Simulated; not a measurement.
Relaxation of H8Si4 (intended: SMILES [SiH2]1[SiH2][SiH2][SiH2]1; unrefined distance-geometry conformer 2). Method: PBE0/def2-TZVP, restricted.

Input:
```yaml
crystal:
  periodic: [false, false, false]
  atoms:
    - { symbol: Si, position_ang: [-0.7917, -0.8255, 1.0517] }
    - { symbol: Si, position_ang: [1.1047, 0.3912, 1.0304] }
    - { symbol: Si, position_ang: [0.9505, 0.2455, -1.2061] }
    - { symbol: Si, position_ang: [-1.2712, 0.2135, -0.8829] }
    - { symbol: H, position_ang: [-1.6954, -0.5041, 2.1485] }
    - { symbol: H, position_ang: [-0.4771, -2.2427, 0.8692] }
    - { symbol: H, position_ang: [2.2641, -0.2978, 1.5757] }
    - { symbol: H, position_ang: [0.8734, 1.7528, 1.5227] }
    - { symbol: H, position_ang: [1.4454, 1.4013, -1.9289] }
    - { symbol: H, position_ang: [1.3938, -1.068, -1.6658] }
    - { symbol: H, position_ang: [-1.9616, -0.6155, -1.8586] }
    - { symbol: H, position_ang: [-1.8349, 1.5492, -0.6558] }
basis:
  gaussian: { orbitals: def2-TZVP }
hamiltonian:
  xc: pbe0
magnetization:
  spin_polarized: false
relax:
  f_tol: 0.004
  max_steps: 150
  escape_saddle: false
```

Output:

```
[...]
integrals: 0.15 GiB planned
1424 factors; their error is unknown
mean field: 1.27 GiB planned
mean field evaluation 1: about -31626.1514 eV, gradient 1.9e1 eV
mean field evaluation 2: about -31626.2166 eV, gradient 1.9e1 eV
mean field evaluation 4: about -31627.4462 eV, gradient 3.0e-1 eV
mean field evaluation 8: about -31627.5798 eV, gradient 1.8e-1 eV
mean field -31627.57980566 eV, -1162.2921199145 hartree, gradient 5.8e-5 eV, S^2 0.000000; 0 other end points of the search recorded, 0 dependent functions left out
the calculation of the forces begins
reference -31627.57984620 eV, -1162.2921214044 hartree; 32, 32 occupied and 164, 164 virtual orbitals, 1424 factors
relax step   1: F+E_penalty+E_count = -31627.57980566 eV  Δ(F+E_penalty+E_count) = +0.000e0 eV  max|allowed force component| = 9.066e-1 eV/Å  Δτ_max = 0.0000 Å  (25 SCF iters, accepted)
these checks for a lower state are left out or cut short: starts, cluster_reference, orbital_swaps, neighbouring_geometries, increment
integrals: 0.14 GiB planned
1424 factors; their error is unknown
mean field: 1.26 GiB planned
mean field evaluation 16: about -31627.8604 eV, gradient 9.9e0 eV
mean field -31628.10545659 eV, -1162.3114372297 hartree, gradient 2.2e-5 eV, S^2 0.000000; 0 other end points of the search recorded, 0 dependent functions left out
the calculation of the forces begins
reference -31628.10549812 eV, -1162.3114387559 hartree; 32, 32 occupied and 164, 164 virtual orbitals, 1424 factors
relax step   2: F+E_penalty+E_count = -31628.10545659 eV  Δ(F+E_penalty+E_count) = -5.257e-1 eV  max|allowed force component| = 2.015e-1 eV/Å  Δτ_max = 0.1956 Å  (27 SCF iters, accepted)
these checks for a lower state are left out or cut short: starts, cluster_reference, orbital_swaps, neighbouring_geometries, increment
integrals: 0.14 GiB planned
1424 factors; their error is unknown
mean field: 1.25 GiB planned
mean field -31628.13956298 eV, -1162.3126906166 hartree, gradient 1.2e-5 eV, S^2 0.000000; 0 other end points of the search recorded, 0 dependent functions left out
the calculation of the forces begins
reference -31628.13960479 eV, -1162.3126921529 hartree; 32, 32 occupied and 164, 164 virtual orbitals, 1424 factors
relax step   3: F+E_penalty+E_count = -31628.13956298 eV  Δ(F+E_penalty+E_count) = -3.411e-2 eV  max|allowed force component| = 1.477e-1 eV/Å  Δτ_max = 0.1025 Å  (28 SCF iters, accepted)
these checks for a lower state are left out or cut short: starts, cluster_reference, orbital_swaps, neighbouring_geometries, increment
integrals: 0.14 GiB planned
1424 factors; their error is unknown
mean field: 1.25 GiB planned
mean field evaluation 32: about -31628.1423 eV, gradient 1.4e-1 eV
mean field -31628.14229323 eV, -1162.3127909515 hartree, gradient 8.6e-5 eV, S^2 0.000000; 0 other end points of the search recorded, 0 dependent functions left out
the calculation of the forces begins
reference -31628.14233499 eV, -1162.3127924860 hartree; 32, 32 occupied and 164, 164 virtual orbitals, 1424 factors
relax step   4: F+E_penalty+E_count = -31628.14229323 eV  Δ(F+E_penalty+E_count) = -2.730e-3 eV  max|allowed force component| = 9.851e-3 eV/Å  Δτ_max = 0.0084 Å  (25 SCF iters, accepted)
these checks for a lower state are left out or cut short: starts, cluster_reference, orbital_swaps, neighbouring_geometries, increment
integrals: 0.14 GiB planned
1424 factors; their error is unknown
mean field: 1.25 GiB planned
mean field -31628.14240772 eV, -1162.3127951588 hartree, gradient 1.3e-5 eV, S^2 0.000000; 0 other end points of the search recorded, 0 dependent functions left out
the calculation of the forces begins
reference -31628.14244949 eV, -1162.3127966937 hartree; 32, 32 occupied and 164, 164 virtual orbitals, 1424 factors
relax step   5: F+E_penalty+E_count = -31628.14240772 eV  Δ(F+E_penalty+E_count) = -1.145e-4 eV  max|allowed force component| = 9.013e-4 eV/Å  Δτ_max = 0.0106 Å  (22 SCF iters, accepted)
integrals: 0.14 GiB planned
1424 factors; their error is unknown
mean field: 1.25 GiB planned
mean field -31628.14240772 eV, -1162.3127951588 hartree, gradient 1.3e-5 eV, S^2 0.000000; 1 other end points of the search recorded, 0 dependent functions left out
the calculation of the forces begins
reference -31628.14244949 eV, -1162.3127966937 hartree; 32, 32 occupied and 164, 164 virtual orbitals, 1424 factors
Total energy: -31628.14244949 eV, -1162.3127966937 hartree
Atom 0 at    -0.849636    -0.824458     1.134743 Å, force    -0.000265     0.000011     0.000901 eV/Å
Atom 1 at     1.183995     0.358118     1.078290 Å, force     0.000273     0.000183     0.000250 eV/Å
Atom 2 at     0.996118     0.306172    -1.266631 Å, force     0.000748    -0.000594    -0.000416 eV/Å
Atom 3 at    -1.330554     0.162331    -0.946636 Å, force    -0.000466     0.000048    -0.000414 eV/Å
Atom 4 at    -1.784452    -0.642097     2.277716 Å, force    -0.000217     0.000194     0.000363 eV/Å
Atom 5 at    -0.584257    -2.278958     0.946534 Å, force    -0.000191    -0.000267    -0.000291 eV/Å
Atom 6 at     2.391074    -0.206460     1.739978 Å, force    -0.000250    -0.000228    -0.000168 eV/Å
Atom 7 at     0.964464     1.749523     1.565372 Å, force    -0.000478     0.000066    -0.000543 eV/Å
Atom 8 at     1.569545     1.408432    -2.085036 Å, force    -0.000751     0.000767     0.000642 eV/Å
Atom 9 at     1.507150    -0.998193    -1.775543 Å, force     0.000849    -0.000277    -0.000756 eV/Å
Atom 10 at    -2.173382    -0.561587    -1.936176 Å, force    -0.000043    -0.000347     0.000446 eV/Å
Atom 11 at    -1.890064     1.527076    -0.732512 Å, force     0.000791     0.000443    -0.000015 eV/Å
Dipole moment:    -0.000066     0.000512    -0.000034 e Å
```

Vibrations at the relaxed geometry, end of the output:

```
Atom 4 at    -1.784452    -0.642097     2.277716 Å, force    -0.000215     0.000193     0.000361 eV/Å
Atom 5 at    -0.584257    -2.278958     0.946534 Å, force    -0.000191    -0.000269    -0.000290 eV/Å
Atom 6 at     2.391074    -0.206459     1.739979 Å, force    -0.000251    -0.000229    -0.000168 eV/Å
Atom 7 at     0.964464     1.749523     1.565372 Å, force    -0.000479     0.000067    -0.000544 eV/Å
Atom 8 at     1.569545     1.408432    -2.085036 Å, force    -0.000751     0.000766     0.000644 eV/Å
Atom 9 at     1.507150    -0.998193    -1.775543 Å, force     0.000848    -0.000278    -0.000756 eV/Å
Atom 10 at    -2.173382    -0.561587    -1.936176 Å, force    -0.000043    -0.000346     0.000445 eV/Å
Atom 11 at    -1.890064     1.527076    -0.732512 Å, force     0.000789     0.000443    -0.000016 eV/Å
Dipole moment:    -0.000065     0.000511    -0.000035 e Å
Vibrations: 87.71 179.83 281.70 282.44 383.80 403.99 422.49 422.62 440.65 441.08 530.22 552.76 605.18 650.98 651.18 705.94 706.03 721.65 902.67 902.77 911.24 934.18 2198.42 2198.47 2200.74 2202.63 2217.67 2218.02 2218.08 2223.07 cm⁻¹, zero-point energy 1.847255 eV
```

Outcome: the intended bonds are there; minimum. Bonds are judged by distance (1.2 times the sum of covalent radii, 1.32 for bridging hydrogen, 1.5 where pieces are held stiffly; atoms across a flat four-ring of two O, N, S or halogen bridges, and doubly bridged s-block atoms, are not joined).
